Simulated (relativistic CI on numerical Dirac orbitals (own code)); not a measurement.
**Calculated levels, Rg C**

Computed by Dirac-Coulomb-Breit CI, orbitals from a KLI potential per configuration, model QED (radiative potential, 1s self-energy scaled to tabulated hydrogen-like ionisation energies up to Z = 110 and extrapolated), unscaled Slater integrals (own radial code, finite nucleus).

Configuration list (outside the closed core [Ne]): 3s2, 3s.3p, 3p2, 3s.3d, 3d2, 3p.3d, 3p.4s, 3s.4s, 3d.4s, 3s.4p, 3s.4d, 3s.4f, 3s.5s, 3s.5p, 4s2, 3s.5d, 3s.5f, 3s.5g, 3s.6s, 3s.6p, 3s.6d. Levels of other configurations are missing.

| No. | Configuration | Term | J | E (10³ cm⁻¹) | % | Lifetime (s) |
| --- | --- | --- | --- | --- | --- | --- |
| 1 | 3s2 | 1S | 0 | 0.0 | 99 |  |
| 2 | 3s.3p | 3P° | 0 | 2161.4 | 100 |  |
| 3 | 3s.3p | 3P° | 1 | 2394.8 | 68 | 2.16e-11 |
| 4 | 3p2 | 3P | 0 | 5129.5 | 67 | 3.53e-12 |
| 5 | 3s.3p | 3P° | 2 | 25579.4 | 100 | 8.51e-12 |
| 6 | 3s.3p | 1P° | 1 | 26081.0 | 68 | 5.64e-15 |
| 7 | 3p2 | 1D | 2 | 28181.6 | 42 | 1.12e-13 |
| 8 | 3p2 | 3P | 1 | 28310.7 | 98 | 8.26e-15 |
| 9 | 3s.3d | 3D | 1 | 28451.2 | 98 | 8.85e-15 |
| 10 | 3s.3d | 3D | 2 | 28771.5 | 44 | 4.48e-15 |
| 11 | 3p.3d | 3F° | 2 | 30734.7 | 75 | 6.55e-12 |
| 12 | 3p.3d | 3D° | 1 | 31288.1 | 50 | 7.47e-15 |
| 13 | 3s.3d | 3D | 3 | 32731.0 | 100 | 3.71e-13 |
| 14 | 3s.3d | 1D | 2 | 32964.3 | 64 | 2.21e-13 |
| 15 | 3p.3d | 3P° | 2 | 35328.4 | 48 | 3.47e-13 |
| 16 | 3p.3d | 3F° | 3 | 35382.5 | 46 | 3.99e-13 |
| 17 | 3p2 | 3P | 2 | 51817.5 | 66 | 3.81e-15 |
| 18 | 3p2 | 1S | 0 | 52093.7 | 67 | 3.84e-15 |
| 19 | 3p.3d | 3D° | 2 | 54384.8 | 53 | 4.34e-15 |
| 20 | 3p.3d | 3F° | 3 | 54505.2 | 52 | 4.51e-15 |
| 21 | 3p.3d | 3P° | 1 | 54522.0 | 55 | 4.30e-15 |
| 22 | 3p.3d | 3P° | 0 | 54528.7 | 100 | 4.28e-15 |
| 23 | 3d2 | 3F | 2 | 57106.0 | 69 | 5.03e-15 |
| 24 | 3d2 | 3P | 0 | 57492.2 | 63 | 4.85e-15 |
| 25 | 3p.3d | 3F° | 4 | 58520.3 | 100 | 7.90e-15 |
| 26 | 3p.3d | 1D° | 2 | 58674.5 | 45 | 7.45e-15 |
| 27 | 3p.3d | 3D° | 3 | 58900.6 | 69 | 7.53e-15 |
| 28 | 3p.3d | 1P° | 1 | 59080.8 | 61 | 7.20e-15 |
| 29 | 3d2 | 3F | 3 | 61338.7 | 100 | 9.87e-15 |
| 30 | 3d2 | 3P | 2 | 61492.7 | 50 | 9.57e-15 |

Energies count from the lowest computed level; ° marks odd parity; lifetimes are radiative, by E1, M1, E2, M2 decay to levels of this space only; some are left blank where a channel outside the calculation adds to the decay or the decay crosses a small, uncertain gap.

The mean weight of the leading LS term, summed over parents, in these 30 levels is 71 %, and that of the leading jj configuration (from the same eigenvectors) 97 %, so jj coupling describes them better and the LS labels are nominal.

At this charge energies of transitions that change n are usually good to better than 1 %, and those within a shell (Δn = 0) to a few per cent.

LS names give the leading component of a level, which can be under half, so a name can repeat, a term be missing and a line seem to break the LS rules.

Run time: the run behind this took 1.2 s (wall time) on one thread (processor not recorded).
